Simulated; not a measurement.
C₂H₇O, charge +1, singlet, at a GFN2-xTB geometry; CCSD/STO-3G.

A correct input:

The input:
Input:
```yaml
crystal:
  periodic: [false, false, false]
  atoms:
    - {symbol: C, position_ang: [1.19583758, 0.44969545, 0.01635498]}
    - {symbol: C, position_ang: [0.11244085, -0.58985777, -0.10810486]}
    - {symbol: O, position_ang: [-1.23887289, 0.00688410, 0.06505552]}
    - {symbol: H, position_ang: [2.16079891, -0.03208078, -0.11694929]}
    - {symbol: H, position_ang: [1.10785954, 1.21818296, -0.74879306]}
    - {symbol: H, position_ang: [1.19800139, 0.91487790, 0.99990230]}
    - {symbol: H, position_ang: [0.18900047, -1.36284552, 0.65772566]}
    - {symbol: H, position_ang: [0.09877132, -1.05924675, -1.09266312]}
    - {symbol: H, position_ang: [-1.38731690, 0.69064509, -0.62525076]}
    - {symbol: H, position_ang: [-1.30580219, 0.41636824, 0.95608340]}
basis:
  gaussian:
    orbitals: STO-3G
total_charge: 1
magnetization: {spin_polarized: false}
correlation: {method: ccsd}
```

It converges to -152.71618 Eh.

Edit:
```diff
 total_charge: 1
-magnetization: {spin_polarized: false}
+magnetization: {spin_polarized: true, initial_magnetization: 1}
 correlation: {method: ccsd}
```

Q: Predict the outcome of the edited job.

A: initial_magnetization was given the multiplicity, not the unpaired electrons. The program stops before any SCF cycle: `Error: a molecule whose nuclei and cores have a total charge of 27 cannot have a net charge of 1 together with 1 unpaired electrons`.

Edit:
```diff
 total_charge: 1
-magnetization: {spin_polarized: false}
+magnetization: {spin_polarized: true, initial_magnetization: 2}
 correlation: {method: ccsd}
```

Q: Predict the outcome of the edited job.

A: 2 unpaired electrons were typed, another state of the same parity. The run ends without an error, but with the wrong result: -152.28305 Eh against -152.71618 Eh for the correct input (271.8 kcal/mol). Signs: <S^2> 2.01 in place of 0.00.

Edit:
```diff
   gaussian:
-    orbitals: STO-3G
+  orbitals: STO-3G
 total_charge: 1
```

Q: Predict the outcome of the edited job.

A: The block under gaussian lost its indent. The program stops before any SCF cycle: `Error: YAML parse error: error: line 15 column 11: 'gaussian:' is empty; name the basis at 'orbitals', or remove the key`.

Edit:
```diff
 crystal:
-  periodic: [false, false, false]
   atoms:
```

Q: Predict the outcome of the edited job.

A: periodic was left out. The program stops before any SCF cycle: `Error: YAML parse error: error: line 2 column 3: crystal: missing field 'lattice' (a structure is typed as 'lattice' and 'atoms', a molecule's as 'atoms' in Å alone, or read from a run's directory, 'checkpoint')`.
